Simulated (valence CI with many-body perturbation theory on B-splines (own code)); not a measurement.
Results of a calculation; reference values are marked as such.
## Hyperfine factors and g values of Og111+

Level of theory: configuration interaction combined with many-body perturbation theory (CI+MBPT): five valence electrons over a frozen Dirac-Fock core [He], a basis of 9 s, 9 p, 8 d, 6 f, 3 g, 1 h functions for each j, with the one-electron correlation potential Σ1 (screened to all orders), the two-electron term Σ2, the three-electron term Σ3, Breit, model QED; selected single and double excitations, second order for the rest (own B-spline code, finite nucleus).

The last digits are not significant, and no measured levels were compared; by estimate large intervals hold to a few tenths of a per cent, small ones and those within an open d or f shell to about a per cent. Among the levels kept, up to 590 cm⁻¹ of a level comes from second order outside the variational space, and about a tenth of that is noise between levels of different J, which matters for small intervals. The start configuration was taken from a lighter ion of the sequence.

A/g_I is the dipole constant over the nuclear g factor μ/I (μ in nuclear magnetons, uniformly magnetised nucleus), B/Q the quadrupole constant per barn. Both hold the static response of the core; the bare values leave it out. Large factors of s and p1/2 electrons are usually good to 5 to 10 %; those of open d and f shells near neutrality can be off by tens of per cent, and small factors of p3/2, d and f electrons come from cancelling terms and can be off by a factor of two or in sign, in half-filled shells by more. B is blank for J = 1/2, where it vanishes, and for nearly pure S terms. Energies count from the lowest level.

Levels are named by their leading jj configuration (3d3/2^4 stands for four electrons in 3d with j = 3/2), which in mixed levels can hold well under half, so a name can repeat and another be missing. Letters in brackets count levels of one name in rising energy.

```
                             Level  E (× 10³ cm⁻¹)      g  A/g_I (MHz)  A/g_I bare  B/Q (MHz/b)  B/Q bare
        (2s^2 2p1/2^2 2p3/2) J=3/2            0.00  1.240      3990000     4060000      8950000   8960000
        (2s^2 2p1/2 2p3/2^2) J=3/2          122150  1.385    -3.20e+07   -3.19e+07       182000    182000
        (2s^2 2p1/2 2p3/2^2) J=5/2          122200  1.090     4.01e+07    4.01e+07        -3300     -3310
        (2s^2 2p1/2 2p3/2^2) J=1/2          123240  0.500     1.84e+08    1.84e+08                       
        (2s 2p1/2^2 2p3/2^2) J=5/2          126300  1.361     8.21e+07    8.14e+07       423000    423000
        (2s 2p1/2^2 2p3/2^2) J=1/2          128100  1.851     3.95e+08    3.91e+08                       
        (2s 2p1/2^2 2p3/2^2) J=3/2          128150  1.116    -7.43e+07   -7.33e+07      -353000   -353000
           (2s^2 2p1/2^2 3s) J=1/2          165190  1.940     1.13e+08    1.12e+08                       
        (2s^2 2p1/2^2 3p1/2) J=1/2          166490  0.598     5.64e+07    5.63e+07                       
        (2s^2 2p1/2^2 3p3/2) J=3/2          202480  1.292      1310000     1350000      3070000   3080000
        (2s^2 2p1/2^2 3d3/2) J=3/2          203710  0.756       718000      719000       579000    581000
        (2s^2 2p1/2^2 3d5/2) J=5/2          210350  1.162       221000      221000       500000    502000
              (2s^2 2p3/2^3) J=3/2          246410  1.235      4040000     4110000     -9210000  -9220000
      (2s 2p1/2 2p3/2^3) J=3/2 [a]          249410  1.548     7.70e+07    7.61e+07     -6850000  -6860000
          (2s 2p1/2 2p3/2^3) J=5/2          249630  1.209     1.19e+08    1.18e+08     -9490000  -9500000
      (2s 2p1/2 2p3/2^3) J=3/2 [b]          251010  0.909      7470000     8040000     -3690000  -3690000
          (2s 2p1/2 2p3/2^3) J=1/2          251060  1.286    -1.88e+08   -1.86e+08                       
           (2p1/2^2 2p3/2^3) J=3/2          255810  1.238      3810000     4020000     -9030000  -9040000
           (2s^2 2p1/2^2 4s) J=1/2          259670  1.969     4.48e+07    4.45e+07                       
        (2s^2 2p1/2^2 4p1/2) J=1/2          260140  0.630     2.29e+07    2.29e+07                       
        (2s^2 2p1/2^2 4p3/2) J=3/2          274880  1.310       563000      578000      1360000   1360000
        (2s^2 2p1/2^2 4d3/2) J=3/2          275360  0.775       313000      314000       276000    277000
        (2s^2 2p1/2^2 4d5/2) J=5/2          278220  1.179       103000      103000       228000    229000
        (2s^2 2p1/2^2 4f5/2) J=5/2          278370  0.835        76300       76300        73400     73700
        (2s^2 2p1/2^2 4f7/2) J=7/2          279640  1.122        37400       37400        74600     74900
   (2s^2 2p1/2 2p3/2 3s) J=3/2 [a]          287870  1.603      2620000     2470000      6030000   6040000
       (2s^2 2p1/2 2p3/2 3s) J=5/2          287910  1.231     6.21e+07    6.19e+07      8960000   8970000
       (2s^2 2p1/2 2p3/2 3s) J=1/2          288030  1.248    -9.27e+07   -9.22e+07                       
   (2s^2 2p1/2 2p3/2 3s) J=3/2 [b]          288070  0.868     4.43e+07    4.44e+07      4900000   4910000
(2s^2 2p1/2 2p3/2 3p1/2) J=3/2 [a]          289040  1.055     3.33e+07    3.33e+07      1750000   1750000
    (2s^2 2p1/2 2p3/2 3p1/2) J=1/2          289040  1.693    -7.38e+07   -7.36e+07                       
    (2s^2 2p1/2 2p3/2 3p1/2) J=5/2          289040  0.964     5.08e+07    5.07e+07      8910000   8920000
(2s^2 2p1/2 2p3/2 3p1/2) J=3/2 [b]          290210  1.237      7490000     7540000      9040000   9050000
       (2s 2p1/2^2 2p3/2 3s) J=5/2          291470  1.502     1.04e+08    1.03e+08      9030000   9040000
   (2s 2p1/2^2 2p3/2 3s) J=3/2 [a]          292060  1.336     1.15e+08    1.14e+08      4270000   4280000
    (2s 2p1/2^2 2p3/2 3p1/2) J=5/2          292830  1.235     9.28e+07    9.21e+07      8960000   8970000
(2s 2p1/2^2 2p3/2 3p1/2) J=3/2 [a]          292930  1.556     1.14e+08    1.13e+08      6090000   6100000
       (2s 2p1/2^2 2p3/2 3s) J=1/2          293110  0.797    -1.63e+08   -1.61e+08                       
   (2s 2p1/2^2 2p3/2 3s) J=3/2 [b]          293400  1.315    -4.24e+07   -4.17e+07      6840000   6850000
    (2s 2p1/2^2 2p3/2 3p1/2) J=1/2          294340  1.242    -1.44e+08   -1.43e+08
```

Cost: the calculation behind this took 2 min of wall time on one thread of Arm Neoverse V2. The host was shared with other jobs, which can slow a run.
